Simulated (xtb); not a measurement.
C4H12N2Sb (SMILES C[N](C)[Sb][N](C)C), doublet, geometry from GFN2-xTB (the spin is typed, not shown lowest); GFN2-xTB (xtb 6.7.1).

The xtb input:
```
$ xtb mol.xyz --gfn 2 --uhf 1 --grad --json

# file mol.xyz
19

Sb     0.23764680    -0.09261147     0.77843802
N     -0.52305611     1.56822298    -0.16899013
C     -0.73621053     1.60312201    -1.58608888
C     -0.18680246     2.84829050     0.38618458
H     -1.57698239     2.26545250    -1.81429636
H      0.14248226     1.97216852    -2.13270682
H     -0.97408735     0.59766838    -1.92268459
H      0.72834947     3.26937282    -0.05140883
H     -1.00165608     3.55544295     0.20457249
H     -0.04366713     2.75342243     1.46142684
N     -0.20021421    -1.32754175    -0.84810534
C     -0.78307819    -2.59928286    -0.49728625
C      0.87981648    -1.50517900    -1.79027345
H     -1.21864367    -3.05064239    -1.39312358
H     -0.05339321    -3.31042188    -0.08556942
H     -1.57529242    -2.44540605     0.23285111
H      1.65872818    -2.18868820    -1.42397002
H      0.48088329    -1.92113436    -2.72027085
H      1.33383221    -0.54052244    -2.01070625
```

It wrote (shortened):

```
   ID    Z sym.   atoms
    1   51 Sb     1
    2    7 N      2, 11
    3    6 C      3, 4, 12, 13
    4    1 H      5-10, 14-19

           -------------------------------------------------
          |                Calculation Setup                |
           -------------------------------------------------

           -------------------------------------------------
          |                 G F N 2 - x T B                 |
           -------------------------------------------------

          ...................................................
          :                      SETUP                      :
          :.................................................:
          :  # basis functions                  46          :
          :  # atomic orbitals                  45          :
          :  # shells                           27          :
          :  # electrons                        43          :
          :  max. iterations                   250          :
          :  Hamiltonian                  GFN2-xTB          :
          :  restarted?                      false          :
          :  GBSA solvation                  false          :
          :  PC potential                    false          :
          :  electronic temp.          300.0000000     K    :
          :  accuracy                    1.0000000          :
          :  -> integral cutoff          0.2500000E+02      :
          :  -> integral neglect         0.1000000E-07      :
          :  -> SCF convergence          0.1000000E-05 Eh   :
          :  -> wf. convergence          0.1000000E-03 e    :
          :  Broyden damping             0.4000000          :
          :  net charge                          0          :
          :  unpaired electrons                  1          :
          ...................................................

 iter      E             dE          RMSdq      gap      omega  full diag
   1    -22.8328617 -0.228329E+02  0.478E+00    2.45       0.0  T
   2    -22.8945491 -0.616874E-01  0.683E+00    2.31       1.0  T
   3    -22.9136869 -0.191379E-01  0.616E+00    2.34       1.0  T
   4    -22.9307190 -0.170320E-01  0.197E+00    2.37       1.0  T
   5    -22.9753837 -0.446647E-01  0.628E-01    2.50       1.0  T
   6    -22.9793263 -0.394257E-02  0.278E-01    2.49       1.0  T
   7    -22.9794976 -0.171319E-03  0.145E-01    2.51       1.0  T
   8    -22.9794999 -0.226765E-05  0.722E-02    2.51       1.0  T
   9    -22.9794915  0.836769E-05  0.416E-02    2.51       1.0  T
  10    -22.9794980 -0.646796E-05  0.208E-02    2.51       1.1  T
  11    -22.9795007 -0.271073E-05  0.113E-02    2.51       2.0  T
  12    -22.9795014 -0.744681E-06  0.355E-03    2.51       6.5  T
  13    -22.9795015 -0.848092E-07  0.117E-03    2.51      19.5  T
  14    -22.9795015 -0.865232E-08  0.290E-04    2.51      79.1  T
  15    -22.9795015  0.327123E-09  0.364E-04    2.51      63.1  T

   *** convergence criteria satisfied after 15 iterations ***

         :::::::::::::::::::::::::::::::::::::::::::::::::::::
         ::                     SUMMARY                     ::
         :::::::::::::::::::::::::::::::::::::::::::::::::::::
         :: total energy             -22.727696941463 Eh    ::
         :: gradient norm              0.000059262491 Eh/a0 ::
         :: HOMO-LUMO gap              2.510110574457 eV    ::
         ::.................................................::
         :: SCC energy               -22.979454293356 Eh    ::
         :: -> isotropic ES            0.029259875882 Eh    ::
         :: -> anisotropic ES          0.004912318373 Eh    ::
         :: -> anisotropic XC          0.013964065322 Eh    ::
         :: -> dispersion             -0.014703868261 Eh    ::
         :: repulsion energy           0.251757351894 Eh    ::
         :: add. restraining           0.000000000000 Eh    ::
         :: total charge              -0.000000000000 e     ::
[...]
      -------------------------------------------------------------
                  HL-Gap            0.0922449 Eh            2.5101 eV
             Fermi-level           -0.2790549 Eh           -7.5935 eV

     #   Z          covCN         q      C6AA      α(0)
     1  51 Sb       2.006     0.302   397.347    39.013
     2   7 N        2.649    -0.245    26.392     7.630
     3   6 C        3.754    -0.026    21.100     6.550
     4   6 C        3.793    -0.018    20.901     6.510
     5   1 H        0.924     0.030     2.593     2.518
     6   1 H        0.923     0.014     2.831     2.631
     7   1 H        0.925     0.060     2.200     2.319
     8   1 H        0.923     0.016     2.801     2.617
     9   1 H        0.924     0.033     2.547     2.496
    10   1 H        0.925     0.020     2.740     2.589
    11   7 N        2.645    -0.276    27.142     7.737
    12   6 C        3.802    -0.014    20.817     6.496
    13   6 C        3.796    -0.013    20.813     6.496
    14   1 H        0.924     0.029     2.594     2.519
    15   1 H        0.923    -0.000     3.061     2.736
    16   1 H        0.925     0.027     2.628     2.535
    17   1 H        0.923     0.005     2.981     2.700
    18   1 H        0.924     0.027     2.635     2.539
    19   1 H        0.925     0.032     2.563     2.504

 Mol. C6AA /au·bohr⁶  :       4586.808523
 Mol. C8AA /au·bohr⁸  :     174894.400245
 Mol. α(0) /au        :        111.135082

Wiberg/Mayer (AO) data.
largest (>0.10) Wiberg bond orders for each atom

 ---------------------------------------------------------------------------
     #   Z sym  total        # sym  WBO       # sym  WBO       # sym  WBO
 ---------------------------------------------------------------------------
     1  51 Sb   2.276 --     2 N    1.153    11 N    1.046
     2   7 N    3.296 --     1 Sb   1.153     4 C    1.043     3 C    1.039
     3   6 C    3.984 --     2 N    1.039     7 H    0.977     6 H    0.972
                             5 H    0.972
     4   6 C    3.989 --     2 N    1.043    10 H    0.991     8 H    0.975
                             9 H    0.974
     5   1 H    0.999 --     3 C    0.972
     6   1 H    1.000 --     3 C    0.972
     7   1 H    0.996 --     3 C    0.977
     8   1 H    1.000 --     4 C    0.975
     9   1 H    0.999 --     4 C    0.974
    10   1 H    1.000 --     4 C    0.991
    11   7 N    3.203 --     1 Sb   1.046    12 C    1.041    13 C    1.037
    12   6 C    3.990 --    11 N    1.041    16 H    0.987    15 H    0.981
                            14 H    0.974
    13   6 C    3.990 --    11 N    1.037    19 H    0.984    17 H    0.978
                            18 H    0.975
    14   1 H    0.999 --    12 C    0.974
    15   1 H    1.000 --    12 C    0.981
    16   1 H    0.999 --    12 C    0.987
    17   1 H    1.000 --    13 C    0.978
    18   1 H    0.999 --    13 C    0.975
    19   1 H    0.999 --    13 C    0.984
 ---------------------------------------------------------------------------

Topologies differ in total number of bonds
Writing topology from bond orders to xtbtopo.mol

molecular dipole:
                 x           y           z       tot (Debye)
 q only:        0.256       0.064       0.444
   full:        0.446      -0.021       0.055       1.144
molecular quadrupole (traceless):
                xx          xy          yy          xz          yz          zz
 q only:       -0.452       0.444      -1.329       0.358      -0.662       1.780
  q+dip:       -0.570      -0.131       0.969      -0.224      -0.922      -0.399
   full:       -2.583      -0.077       3.206      -0.301      -0.373      -0.623

           -------------------------------------------------
          | TOTAL ENERGY              -22.727696941463 Eh   |
          | GRADIENT NORM               0.000059262491 Eh/α |
          | HOMO-LUMO GAP               2.510110574457 eV   |
           -------------------------------------------------

normal termination of xtb
```
